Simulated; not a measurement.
A single point on C2H9SbSi, SMILES `C[SiH2][CH2][SbH2]`.

```yaml
crystal:
  periodic: [false, false, false]
  atoms:
    - {symbol: C, position_ang: [-1.252996, 0.400314, 1.356682]}
    - {symbol: Si, position_ang: [-0.363665, -0.941519, 0.401448]}
    - {symbol: C, position_ang: [1.261550, -0.328743, -0.286557]}
    - {symbol: Sb, position_ang: [1.061716, 1.510036, -1.427050]}
    - {symbol: H, position_ang: [-0.633562, 0.771264, 2.177368]}
    - {symbol: H, position_ang: [-1.509646, 1.247197, 0.714934]}
    - {symbol: H, position_ang: [-2.181584, 0.015798, 1.784980]}
    - {symbol: H, position_ang: [-1.214960, -1.409331, -0.727593]}
    - {symbol: H, position_ang: [-0.126018, -2.103912, 1.307326]}
    - {symbol: H, position_ang: [1.966517, -0.119220, 0.521692]}
    - {symbol: H, position_ang: [1.706718, -1.084796, -0.935139]}
    - {symbol: H, position_ang: [1.798838, 0.887056, -2.839186]}
    - {symbol: H, position_ang: [-0.492507, 1.121156, -2.034106]}
basis:
  gaussian: {orbitals: def2-TZVPP}
hamiltonian: {xc: pbe}
correlation: {method: rpa}
```

```sh
$ dft run in.yaml --threads 4 --pin off --events-out ev --progress --plain --max-ram 10444MiB
```

It prints (some lines left out):

```
Functional definition: PBE
1746 factors; integrals over basis functions are off by at most 8.4e-4 eV
mean field evaluation 1: about -16612.0355 eV, gradient 8.7e1 eV
mean field evaluation 2: about -16612.0216 eV, gradient 8.7e1 eV
mean field evaluation 4: about -16627.4337 eV, gradient 2.9e1 eV
mean field evaluation 8: about -16629.5880 eV, gradient 3.7e-1 eV
mean field evaluation 16: about -16629.5881 eV, gradient 1.3e-4 eV
mean field -16629.58809245 eV, -611.1260904580 hartree, gradient 8.5e-7 eV, S^2 0.000000; 0 other end points of the search recorded, 0 dependent functions left out
11 core orbitals not correlated: weight in the atoms' cores, before any rotation towards them, 1.000 or more for the frozen orbitals, at most 0.000 for the correlated occupied ones
reference -16575.79750142 eV, -609.1493226980 hartree; 18, 18 occupied and 251, 251 virtual orbitals, 1746 factors
Total energy: -16613.54449765 eV, -610.5364992236 hartree
```

Run time 5.5 s (4 threads of an Intel Xeon Platinum 8488C on a shared host); peak host memory 0.82 GiB.
